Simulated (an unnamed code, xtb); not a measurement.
Breaking the C2–H3 bond in CH6BeGe (SMILES [CH3][Be][GeH3]) (multiplicity 1 held, fragments rigid). Energies count from the point at 1.095 Å.
Geometry at that point (charge 0, multiplicity 1):
```xyz
9

Be    -0.18385     1.04917    -0.75459
C     -0.41926     2.39261    -1.72083
H     -1.22683     3.03090    -1.34595
H     -0.68259     2.11781    -2.74809
H      0.47838     3.01784    -1.77957
Ge     0.12640    -0.72133     0.51880
H      0.98120    -1.81784    -0.15781
H      0.84789    -0.39872     1.84778
H     -1.19191    -1.41964     0.92529
```

| level | energy at R = 3.506 Å (kJ/mol) | cost |
|---|---|---|
| GFN2-xTB | 501.2 | - |
| R-HF/cc-pVDZ | 747.9 | - |
| U-HF/cc-pVDZ | 355.3 | - |
| R-MP2/cc-pVDZ | 611.8 | - |
| U-MP2/cc-pVDZ | 446.9 | - |
| R-SCS-MP2/cc-pVDZ | 580.3 | - |
| U-SCS-MP2/cc-pVDZ | 450.0 | - |
| R-CCSD/cc-pVDZ | 495.6 | - |
| U-CCSD/cc-pVDZ | 445.3 | - |
| R-CCSD(T)/cc-pVDZ | 400.3 | - |
| U-CCSD(T)/cc-pVDZ | 448.1 | - |
| CASSCF(2,2)/cc-pVDZ | 401.7 | - |
| SC-NEVPT2 on CASSCF(2,2)/cc-pVDZ | 440.8 | ×1 |
| FIC-NEVPT4(SD) on CASSCF(2,2)/cc-pVDZ | 443.5 | ×1 |
| FIC-MRCISD on CASSCF(2,2)/cc-pVDZ | 439.2 | - |
| FIC-MRCISD+Q on CASSCF(2,2)/cc-pVDZ | 444.2 | ×1 |

The rows run from 355.3 (U-HF/cc-pVDZ) to 747.9 kJ/mol (R-HF/cc-pVDZ). In cc-pVDZ the value moves R-HF 747.9, R-MP2 611.8, R-CCSD 495.6, R-CCSD(T) 400.3, a shift of -347.5 from R-HF to R-CCSD(T). At this stretched bond restricted coupled cluster breaks down: R-CCSD (495.6) ends too high and R-CCSD(T) (400.3) too low beside FIC-MRCISD+Q (444.2), which is a failure of the method on a closed-shell reference and not the bond's true energy.

Restricted levels (R-, RO-) in cc, def2 and unpolarised 6-31G sets keep to the state of the molecule at rest. U- levels take the lowest unrestricted solution at each point, which mixes spins at long bonds. Active spaces are followed from a long bond inwards. Levels need not reach the same state.

Correlated levels freeze the cores. Filled d and f shells under p-block atoms count as core.

Doubts at one or more of the structures used: a restricted determinant that unrestricted orbitals would lower (R-HF/cc-pVDZ, R-MP2/cc-pVDZ, R-SCS-MP2/cc-pVDZ, R-CCSD/cc-pVDZ, R-CCSD(T)/cc-pVDZ); a spin-contaminated determinant (U-HF/cc-pVDZ, U-MP2/cc-pVDZ, U-SCS-MP2/cc-pVDZ, U-CCSD/cc-pVDZ, U-CCSD(T)/cc-pVDZ); other coupled-cluster roots lie near (R-CCSD/cc-pVDZ, R-CCSD(T)/cc-pVDZ); T1 above 0.05 (R-CCSD/cc-pVDZ, R-CCSD(T)/cc-pVDZ).

Programs: unnamed code (Gaussian basis) for Hartree–Fock, density functionals and correlated methods; xtb for the GFN methods.  The GFN methods have no spin term and hold the electronic entropy of 300 K.

Costs are rough ratios of core time to SC-NEVPT2 on CASSCF(2,2)/cc-pVDZ (about 5 s over the structures, on one shared machine); a dash marks a level with no comparable run of its own.

The unnamed code is a program for electronic structure.
